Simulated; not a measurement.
## A basis-limit estimate, worked out

An elementary step of CH10O2Si2, closed shell (Si₂H₆O ([SiH3][O][SiH3]) + CH₄O ([CH3][OH]) → CH₈O₂Si₂ ([CH3][O][SiH2][O][SiH3]) + H₂; Si–H, H–O broken or loosened, Si–O, H–H formed or tightened). “Start” and “end” are the PBE0-D4/def2-TZVP structures reached by relaxing down either side of its saddle point, with the molecules still in contact.

Basis: def2-TZVPP and def2-QZVPP; cores frozen in the correlated methods.

Energies in eV:

| quantity | end | start |
| --- | --- | --- |
| Hartree–Fock, triple zeta (X = 3) | -20993.37841 | -20992.53689 |
| Hartree–Fock, quadruple zeta (X = 4) | -20994.18036 | -20993.31819 |
| MP2 correlation, X = 3 | -25.16636 | -25.15384 |
| MP2 correlation, X = 4 | -27.07096 | -27.05876 |
| CCSD(T) correlation, X = 3 | -27.63869 | -27.68927 |

Problem. Work out the step energy at the basis limit: extrapolate Hartree–Fock as E(X) = E∞ + A exp(−7.88 √X) and the MP2 correlation as E(X) = E∞ + B X^−2.97 (the exponents that Neese and Valeev fitted for def2-TZVPP and QZVPP), then add CCSD(T) − MP2 in triple zeta.

Solution. Each step is linear, so take the differences first (end − start): Hartree–Fock -0.84152 (X = 3) and -0.86217 (X = 4); MP2 correlation -0.01252 and -0.01220; CCSD(T) correlation 0.05058.
Two points give E∞ = E(4) + w [E(4) − E(3)], with w = 1/(exp(7.88 (2 − √3)) − 1) = 0.1377 for Hartree–Fock and w = 1/((4/3)^2.97 − 1) = 0.7407 for the correlation.
Hartree–Fock: -0.86217 + 0.1377 × (-0.02065) = -0.8650 eV.
MP2 correlation: -0.01220 + 0.7407 × 0.00032 = -0.0120 eV.
CCSD(T) − MP2: 0.05058 − (-0.01252) = 0.0631 eV.
Sum: -0.8650 + (-0.0120) + 0.0631 = -0.8139 eV, or -18.77 kcal/mol. Plain CCSD(T) in triple zeta gives -0.7909 eV, so the larger basis shifts the result by -0.0230 eV.

No T1 diagnostic of these runs exceeds 0.013.

Labels in which every atom is bracketed show which atoms are joined, not bond orders.

For scale, one of the runs: CCSD(T)/def2-TZVPP, 317 basis functions, launched by `dft run in.yaml --threads 8 --pin off --events-out ev --progress --plain --max-ram 19148MiB`. Hardware: 8 CPU threads of an Arm Neoverse V2, shared host. Wall time 3.7 min; peak host memory 12 GiB.
